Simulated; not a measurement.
Pm53+, configuration [He] 2s2 2p4. Calculated with a radial shooting solver on a logarithmic mesh with Libxc functionals: scalar-relativistic Kohn-Sham, SCAN, spin-polarised, spherical densities, finite nucleus; open shells are filled with parallel spins first (spin-orbit coupling, left out, can overturn this in heavy ions); meta-GGA in the generalised Kohn-Sham scheme; Fermi nuclear charge, rms radius 4.962 fm.

Unscreened Slater integrals over Kohn-Sham orbitals (eV). They are taken over the spin-up orbitals.

integral,value
"F0(2p,2p)",295.27
"F2(2p,2p)",140.67
"F0(2p,2s)",271.34
"G1(2p,2s)",153.51
"F0(2p,1s)",400.26
"G1(2p,1s)",78.244
"F0(2s,2s)",256.39
"F0(2s,1s)",361.59
"G0(2s,1s)",37.136
"F0(1s,1s)",1112.4

Derived for the open shells (J is the average intra-shell exchange parameter used in DFT+U). 2p: J = F2/5 = 28.13 eV.

The run behind this took 0.07 s of wall time on one thread (processor not recorded).
